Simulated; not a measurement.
All-electron atom: Pa XVIII in [Kr] 4d10 4f14 5s2 5p5 5d6 6d1 (not the ground configuration). All-electron calculation, non-relativistic Kohn-Sham, SOGGA, spin-polarised, spherical densities, point nucleus; open shells are filled with parallel spins first (spin-orbit coupling, left out, can overturn this in heavy ions); relativity is left out, which matters for an element this heavy. Program: a radial shooting solver on a logarithmic mesh with Libxc functionals. Some entries of the table are withheld. Estimate them.

orbital  occ.  eigenvalue (eV)  <r> (bohr)
1s up       1        -98511.33     0.01662
1s down     1        -98511.04     0.01662
2s up       1        -17323.17     0.06959
2s down     1        -17321.85     0.06959
2p up       3        -16765.65     0.05869
2p down     3        -16764.50     0.05869
3s up       1        -4596.282      0.1734
3s down     1        -4595.538      0.1734
3p up       3        -4324.255      0.1645
3p down     3        -4323.497      0.1645
3d up       5        -3815.955      0.1426
3d down     5        -3814.946      0.1426
4s up       1        -1394.933      0.3702
4s down     1        -1393.743      0.3701
4p up       3        -1269.943      0.3697
4p down     3        -1268.658      0.3695
4d up       5        -1037.112      0.3661
4d down     5        -1035.620      0.3657
4f up       7        -715.2350      0.3530
4f down     7        -713.6723      0.3523
5s up       1        -541.9388      0.7407
5s down     1        -534.9442      0.7397
5p up       3        -491.7220      0.7645
5p down     2        -484.6607      0.7637
5d up       5        -402.2577      0.8195
5d down     1        -395.1779      0.8198
5f up       0        -292.1127      0.9366
5f down     0        -285.3703      0.9404
6s up       0        -279.6716       1.320
6s down     0        -274.8319       1.324
6p up       0        -258.2041       1.377
6p down     0        -253.4774       1.380
6d up       1        -220.4754         (1)
6d down     0        -215.8835         (2)
7d up       0        -142.1375       2.344

Answer. 
(1) 6d up <r> (bohr): 1.503
(2) 6d down <r> (bohr): 1.505

The run behind this took 0.36 s on one thread (processor not recorded).
